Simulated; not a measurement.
Reactions of CH2BF2N, SMILES `C=NB(F)F`.

Gas-phase electronic energies from the program, PBE0-D4/def2-TZVP geometries. CCSD(T)/CBS is the MP2 limit (def2-TZVPP, def2-QZVPP) plus CCSD(T) − MP2 in def2-TZVPP, frozen cores. This one scheme is used for every species. DFT in def2-TZVPP. B3LYP here is the variant with VWN-RPA as its local correlation; programs differ in this. def2 core potentials past Kr. For I outer-core shells are correlated without core-valence functions, which leaves a few kJ/mol of doubt a bond. Each species was taken in one conformer, which may not be the lowest.

```csv
reaction,CCSD(T)/CBS(def2) (kcal/mol)
`C=NB(F)F` + HI → `FB(F)I` + `C=N`,3.4
`C=NB(F)F` + `N[SiH3]` → `FB(F)N[SiH3]` + `C=N`,-12.6
`C=NB(F)F` + NH₃ → `NB(F)F` + `C=N`,-11.9
`C=NB(F)F` + silanol → `FB(F)O[SiH3]` + `C=N`,-16.7
`C=NB(F)F` + H₂ → `FBF` + `C=N`,?
```

Question: Fill in the missing values. (An estimate is asked.)

Answer: the program gave: `C=NB(F)F` + H₂ → `FBF` + `C=N`: +9.2 kcal/mol.

Largest T1 diagnostic: 0.013, for `C=NB(F)F`.

Wall times of runs on species here: CCSD(T)/def2-QZVPP single point (7 runs), 0.15 to 49 s each. They ran on 2 to 4 threads of AMD EPYC 7R13 or Arm Neoverse V2 (where recorded), plus one NVIDIA H100 GPU for one of the runs. Some shared hosts and GPUs; development build.
